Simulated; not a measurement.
`C=CO[Si](O)(O)O` and `O[SiH](O)O` differ in one atom or group.

PBE0-D4/def2-TZVP geometries, multiplicity 1. Each molecule was computed in one conformer, which needn't be the lowest.

```
                                          property  `C=CO[Si](O)(O)O`
size of the dipole moment (ωB97M-V/def2-TZVPP) / D               0.89
                HOMO energy (PBE0/def2-TZVPP) / eV              -6.91
             HOMO–LUMO gap (B3LYP/def2-TZVPP) / eV               6.80
               HOMO energy (B3LYP/def2-TZVPP) / eV              -6.69
              HOMO–LUMO gap (PBE0/def2-TZVPP) / eV               7.41
               LUMO energy (B3LYP/def2-TZVPP) / eV               0.11
```

Give the same properties after the change, and the shifts. (An estimate is asked.)

The program gave:
```json
{"property": "size of the dipole moment (ωB97M-V/def2-TZVPP) / D", "`O[SiH](O)O`": "1.61", "shift": "0.72"}
{"property": "HOMO energy (PBE0/def2-TZVPP) / eV", "`O[SiH](O)O`": "-9.06", "shift": "-2.15"}
{"property": "HOMO–LUMO gap (B3LYP/def2-TZVPP) / eV", "`O[SiH](O)O`": "9.19", "shift": "2.39"}
{"property": "HOMO energy (B3LYP/def2-TZVPP) / eV", "`O[SiH](O)O`": "-8.83", "shift": "-2.14"}
{"property": "HOMO–LUMO gap (PBE0/def2-TZVPP) / eV", "`O[SiH](O)O`": "9.82", "shift": "2.41"}
{"property": "LUMO energy (B3LYP/def2-TZVPP) / eV", "`O[SiH](O)O`": "0.36", "shift": "0.25"}
```

With PBE0 the HOMO falls by 2.15 eV and the LUMO rises by 0.26 eV, so the gap widens by about 2.41 eV. PBE moves the HOMO by -1.73 eV and ωB97M-V by -2.25 eV. Dipoles are sizes alone; their direction can turn.

B3LYP here is the variant with VWN-RPA as its local correlation; programs differ in this.

Positive LUMOs are unbound, so they and the gaps depend on the basis.

Wall-clock times of runs on species here (8 to 13 atoms): PBE0-D4/def2-TZVPP single point (2 runs), 2.9 s each on 2 threads, plus one NVIDIA H100 GPU for one of the runs; B97M-V/def2-TZVPP single point, 5.5 s on 2 threads; PBE0-D4/def2-TZVP relaxation (2 runs), 28 to 31 s each on 2 threads, plus one NVIDIA H100 GPU for one of the runs; PBE0-D4/def2-TZVP vibrational analysis, 90 s on 2 threads. The processor was AMD EPYC 7R13 (where recorded). Some hosts and some GPUs were shared, so the times are rough. The program was a development build.
